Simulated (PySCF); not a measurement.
**Telling isomers of C₃H₅F₃O apart by NMR**

Non-relativistic, fast rotation and ring inversion assumed for equivalent nuclei, a single conformation, no solvent model. J couplings at B3LYP/pcJ-1 (spin–dipole term left out of most H,H and C,H couplings); structure optimised with PBE0-D3(BJ)/def2-SVP; σ from GIAO-PBE0/pcSseg-1; PySCF 2.14.

Chemical shifts δ = σref − σ; 1H and 13C vs TMS, all at this level. Multiplet labels drop J under 1 Hz and among equivalent protons, and merge close values. Unscaled 3J(H,H) run several per cent high. One-bond C–F couplings are unscaled and too large by tens of Hz. Shifts are as computed. Against solution values, carbons near 30 ppm lie about +2 ppm off and those near 130 ppm about +5 ppm. Of 1211 compounds with measured shifts, 218 miss one by over three times the rms of a fit or turn the order of signals round; such compounds aren't used in these exercises. OH and NH positions are gas-phase values without hydrogen bonding to other molecules.

(1) Tabulate the signals of `CCOC(F)(F)F`, `C[C@H](O)C(F)(F)F` and their relative energies.

(2) What is the quickest way to tell CCOC(F)(F)F from C[C@H](O)C(F)(F)F?

Answers

(1) 
```json
{"SMILES": "CCOC(F)(F)F", "carbon types": "1×C 1×CH2 1×CH3", "δC": "127.6, 62.1, 15.6", "δH": "3.82 (q, 2H), 1.38 (t, 3H)", "E rel. (kcal/mol)": "0.0"}
{"SMILES": "C[C@H](O)C(F)(F)F", "carbon types": "1×C 1×CH 1×CH3", "δC": "131.0, 69.3, 15.6", "δH": "3.77 (qq, 1H), 1.35 (d, 3H), 1.09 (br s, 1H)", "E rel. (kcal/mol)": "2.0"}
```

Energies are electronic energies at PBE0/pcSseg-1 on these geometries, without zero-point or thermal terms, each for the one conformer computed, which needn't be the lowest.

(2) Both give the same number of carbon signals, but DEPT or the intensities differ. The first has an sp3 CH2 bonded to O at 62.1 ppm, the second an sp3 CH bonded to O at 69.3 ppm. Their most deshielded carbons lie at 127.6 and 131.0 ppm.

Wall-clock times with 12 atoms in the input: PBE0/pcSseg-1 NMR shielding (2 runs), 9.5 to 24 s each; B3LYP/pcJ-1 indirect spin-spin coupling (2 runs), 32 to 56 s each. They ran on one thread of Intel Xeon Platinum 8488C (where recorded). This isn't a like-for-like benchmark. Some hosts were shared, so the times are rough.
